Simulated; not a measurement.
All-electron atom: Lv in [Rn] 5f14 6d10 7s2 7p4 (a chosen configuration; the ground configuration is not known).

Calculated with a radial shooting solver on a logarithmic mesh with Libxc functionals: scalar-relativistic Kohn-Sham, revPBE, spin-polarised, spherical densities, finite nucleus; open shells are filled with parallel spins first (spin-orbit coupling, left out, can overturn this in heavy ions); Fermi nuclear charge, rms radius 6.12 fm (estimated from 0.836 A^(1/3) + 0.57 fm).

Energy parts (hartree):
total: -51646.2848
kinetic: 70719.6994
electron-nucleus: -139741.7401
Hartree: 18107.8523
exchange-correlation: -732.0963

Orbitals (lengths in bohr, moments of r in powers of bohr; <r^-3> diverges for s and p1/2; r(90%) holds 90 % of the orbital's charge):
| orbital | occ. | eigenvalue (hartree) | <r^2> | <r^-3> | r(90%) |
|---|---|---|---|---|---|
| 1s up | 1 | -7790.885 | 0.0001233 | - | 0.0176 |
| 1s down | 1 | -7790.884 | 0.0001233 | - | 0.0176 |
| 2s up | 1 | -1615.681 | 0.001784 | - | 0.0611 |
| 2s down | 1 | -1615.681 | 0.001784 | - | 0.0611 |
| 2p up | 3 | -1180.202 | 0.001944 | 138300 | 0.0654 |
| 2p down | 3 | -1180.201 | 0.001944 | 138300 | 0.0654 |
| 3s up | 1 | -437.1422 | 0.01171 | - | 0.149 |
| 3s down | 1 | -437.1418 | 0.01171 | - | 0.149 |
| 3p up | 3 | -321.5811 | 0.01456 | 36990 | 0.168 |
| 3p down | 3 | -321.5807 | 0.01456 | 36990 | 0.168 |
| 3d up | 5 | -256.7109 | 0.01255 | 3062 | 0.160 |
| 3d down | 5 | -256.7106 | 0.01255 | 3062 | 0.160 |
| 4s up | 1 | -127.4434 | 0.05225 | - | 0.308 |
| 4s down | 1 | -127.4429 | 0.05225 | - | 0.308 |
| 4p up | 3 | -90.12172 | 0.06798 | 10910 | 0.352 |
| 4p down | 3 | -90.12121 | 0.06798 | 10910 | 0.352 |
| 4d up | 5 | -65.48547 | 0.07351 | 856.1 | 0.372 |
| 4d down | 5 | -65.48494 | 0.07351 | 856.1 | 0.372 |
| 4f up | 7 | -43.31976 | 0.06582 | 200.9 | 0.363 |
| 4f down | 7 | -43.31926 | 0.06582 | 200.9 | 0.363 |
| 5s up | 1 | -34.49527 | 0.1988 | - | 0.592 |
| 5s down | 1 | -34.49431 | 0.1988 | - | 0.592 |
| 5p up | 3 | -21.96243 | 0.2723 | 3203 | 0.696 |
| 5p down | 3 | -21.96158 | 0.2723 | 3203 | 0.696 |
| 5d up | 5 | -12.85913 | 0.3458 | 225.1 | 0.794 |
| 5d down | 5 | -12.85805 | 0.3458 | 225.1 | 0.794 |
| 6s up | 1 | -7.01379 | 0.7872 | - | 1.18 |
| 6s down | 1 | -7.01129 | 0.7874 | - | 1.18 |
| 5f up | 7 | -4.62155 | 0.4729 | 40.59 | 0.954 |
| 5f down | 7 | -4.62006 | 0.4729 | 40.59 | 0.954 |
| 6p up | 3 | -3.46465 | 1.232 | 707.2 | 1.49 |
| 6p down | 3 | -3.46283 | 1.230 | 707.2 | 1.49 |
| 6d up | 5 | -0.96962 | 2.264 | 33.22 | 2.07 |
| 6d down | 5 | -0.96171 | 2.228 | 33.63 | 2.05 |
| 7s up | 1 | -0.79761 | 4.333 | - | 2.82 |
| 7s down | 1 | -0.76989 | 4.240 | - | 2.79 |
| 7p up | 3 | -0.20635 | 10.41 | 65.07 | 4.49 |
| 7p down | 1 | -0.16291 | 11.00 | 64.60 | 4.66 |

The highest occupied level is 7p down at -4.433 eV. The density falls to 0.001 e/bohr^3 at r = 4.89 bohr.

The calculation behind this took 0.54 s on one thread (processor not recorded).
